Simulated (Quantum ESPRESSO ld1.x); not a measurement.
The numbers below are computed, except where a source is named.
All-electron atom: No LIII in [Kr] 4d10 4f3 6d1 (not the ground configuration). Code: ld1.x of Quantum ESPRESSO 7.5. Model: scalar-relativistic Kohn-Sham, LDA (Slater exchange, Perdew-Zunger correlation), spin-unpolarised, spherical densities, point nucleus. Some entries of the table are withheld. Estimate them.

orbital,occ.,eigenvalue (eV),<r^2> (bohr^2),<1/r> (bohr^-1)
1s,2,-152946.763,0.0001916,151.3
2s,2,-31869.506,0.002825,35.65
2p,6,-25823.434,0.002707,27.62
3s,2,-10164.208,0.01800,13.02
3p,6,-8518.292,0.02019,10.83
3d,10,(1),(2),9.901
4s,2,-4368.890,0.07493,6.016
4p,6,-3794.150,0.08733,5.189
4d,10,-3334.304,0.08908,4.765
4f,3,(3),0.07489,4.477
6d,1,-1275.145,0.7015,(4)

Answer. 
(1) 3d eigenvalue (eV): -7346.733
(2) 3d <r^2> (bohr^2): 0.01691
(3) 4f eigenvalue (eV): -2926.592
(4) 6d <1/r> (bohr^-1): 1.791

The run behind this needed 1.5 s on one thread (processor not recorded).
